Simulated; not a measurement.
A set of 12 reactions (ligand exchange), with CCSD(T)/CBS values in kJ/mol:

```
                                                                                        reaction      ΔE
`[SiH3]C1[SiH2]N[SiH2]1` + `[OH][Al]([SH])[SH]` → `[SiH3][O][Al]([SH])[SH]` + `C1[SiH2]N[SiH2]1`   -90.3
                                         `[SH][Ga]([Cl])[Cl]` + HCl → `[Cl][Ga]([Cl])[Cl]` + H₂S   -15.2
                                              `B[Se][SiH2]F` + `C=CS` → `BSC=C` + `F[SiH2][SeH]`   -22.2
                                           `N#CB(F)Cl` + `OC(F)(F)F` → `FB(Cl)OC(F)(F)F` + `C#N`   -73.4
                 `B[SiH](C)[SiH3]` + `[OH][Zn][O][SiH3]` → `[SiH3][O][Zn][O][SiH3]` + `B[SiH2]C`   -97.5
                           `N=C=C(F)[SiH3]` + `B[Si](O)(F)Cl` → `B[Si](F)(Cl)O[SiH3]` + `N=C=CF`   -90.8
     `[SiH3][SiH2][SiH2][GeH2][SiH2][GeH3]` + H₂S → `S[SiH2][GeH3]` + `[SiH3][SiH2][SiH2][GeH3]`   -19.9
                                                     `FCSC[SiH3]` + `OCF` → `FCO[SiH3]` + `CSCF`   -86.9
                                   `BC1O[AsH][SiH2]1` + `CC(C)N` → `BNC(C)C` + `C1O[AsH][SiH2]1`  -132.2
                                         `C[Se][AlH2]` + `CB(N)F` → `CB(F)[NH][AlH2]` + `C[SeH]`    29.7
                      `F[C@H]1O[Si@H]1[SiH3]` + `[SH][SnH3]` → `[SiH3][S][SnH3]` + `FC1O[SiH2]1`   -59.5
                                               `FCSC[SiH3]` + `NC(O)O` → `NC(O)O[SiH3]` + `CSCF`   -88.4
```

Gas-phase electronic energies from the program, PBE0-D4/def2-TZVP geometries. CBS: MP2 limit from def2 TZ/QZ plus the TZ coupled-cluster correction, frozen cores. This one scheme is used for every species. Functionals use def2-TZVPP. B3LYP here is the variant with VWN-RPA as its local correlation; programs differ in this. Elements past krypton have def2 core potentials. For As, Ga, Ge, Se, Sn outer-core shells are correlated without core-valence functions, which leaves a few kJ/mol of doubt a bond. Scalar relativity is left out up to krypton. One conformer a species, not always the lowest. Close contacts that the SMILES don't draw, and that count in the energies: Al···F 2.01 Å in `CB(F)[NH][AlH2]`.

Q: Give the mean, mean absolute and largest difference (level minus CCSD(T)/CBS, kJ/mol) for: r2SCAN-D4, ωB97X-V, ωB97M-V, B2PLYP, PBE, PBE0, B3LYP, SCS-MP2/def2-TZVPP, CCSD/def2-TZVPP, CCSD(T)/def2-TZVPP, HF/def2-QZVPP, MP2/def2-QZVPP, HF/CBS(def2), MP2/CBS(def2). (An estimate is asked.)

A: the program gave:
| level | mean | mean absolute | largest |
| --- | --- | --- | --- |
| r2SCAN-D4 | 2.0 | 4.0 | 12.2 |
| ωB97X-V | -1.2 | 2.4 | 5.1 |
| ωB97M-V | -1.1 | 1.7 | -4.1 |
| B2PLYP | -3.5 | 5.2 | -10.8 |
| PBE | 9.8 | 11.9 | 31.9 |
| PBE0 | 5.4 | 7.7 | 18.1 |
| B3LYP | -3.1 | 7.1 | -16.1 |
| SCS-MP2/def2-TZVPP | -5.0 | 5.4 | -14.3 |
| CCSD/def2-TZVPP | -2.9 | 3.5 | -7.4 |
| CCSD(T)/def2-TZVPP | -0.4 | 1.4 | 3.8 |
| HF/def2-QZVPP | -18.0 | 19.2 | -44.0 |
| MP2/def2-QZVPP | -1.6 | 2.3 | -10.0 |
| HF/CBS(def2) | -18.2 | 19.3 | -44.3 |
| MP2/CBS(def2) | -1.0 | 2.6 | -11.5 |

The largest T1 diagnostic in the set is 0.016, for `[OH][Zn][O][SiH3]` (customary mark 0.02).

CCSD(T)/CBS is a level of theory with its own doubt, and the functionals carry their triple-zeta basis error, so these figures describe this set and don't rank the functionals.

Wall times of runs on species here (2 to 20 atoms): PBE0-D4/def2-TZVPP single point (45 runs), 0.2 to 8.5 s each on 2 to 8 threads, plus one NVIDIA H100 GPU for 2 of the runs; CCSD(T)/def2-QZVPP single point (6 runs), 0.95 s to 5.6 min each on 2 to 4 threads, plus one NVIDIA H100 GPU for 2 of the runs; wB97X-V/def2-TZVPP single point (45 runs), 0.45 to 21 s each on 2 to 8 threads, plus one NVIDIA H100 GPU for 2 of the runs; wB97M-V/def2-TZVPP single point (45 runs), 0.7 to 31 s each on 2 to 8 threads, plus one NVIDIA H100 GPU for 2 of the runs; PBE0-D4/def2-TZVP relaxation (45 runs), 0.6 s to 3.1 min each on 2 to 8 threads, plus one NVIDIA H100 GPU for 3 of the runs; PBE0-D4/def2-TZVP vibrational analysis (36 runs), 1.5 s to 4.4 min each on 2 to 8 threads, plus one NVIDIA H100 GPU for 2 of the runs. They ran on various AMD EPYC, Arm Neoverse and Intel Xeon processors (where recorded). Some hosts and some GPUs were shared, so the times are rough. The program was a development build.
